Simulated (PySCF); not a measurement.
**Structure and isotropic susceptibility**

Method: GIAO B3LYP/pcSseg-1 magnetisability, rotational g tensor and spin-rotation constants, non-relativistic, gas phase in PySCF 2.14.0. Geometry: GFN2-xTB.

Each molecule in one low-energy conformer.

**Question.** How does the isotropic susceptibility change along this series?
- CS[SiH2]N[SiH3] (H on S replaced by CH3)
- [SiH3]N[SiH2]SC1CC1 (H on S replaced by cPr)
- CCCS[SiH2]N[SiH3] (H on S replaced by nPr)
- CC(C)S[SiH2]N[SiH3] (H on S replaced by iPr)

**Answer.** 
| molecule | χ, cgs (10⁻⁶ cm³/mol) | magnetisability anisotropy (10⁻³⁰ J/T²) |
| --- | --- | --- |
| CS[SiH2]N[SiH3] | -74.1 | 158 |
| [SiH3]N[SiH2]SC1CC1 | -96.8 | 252 |
| CCCS[SiH2]N[SiH3] | -96.6 | 187 |
| CC(C)S[SiH2]N[SiH3] | -95.4 | 159 |

The isotropic susceptibility is lowest for [SiH3]N[SiH2]SC1CC1 and highest for CS[SiH2]N[SiH3].

Run times: 4 timed runs behind this (inputs of 14 to 20 atoms) needed 30 to 86 s of wall time each, on one thread of Intel Xeon Platinum 8259CL. The hosts were shared with other jobs.
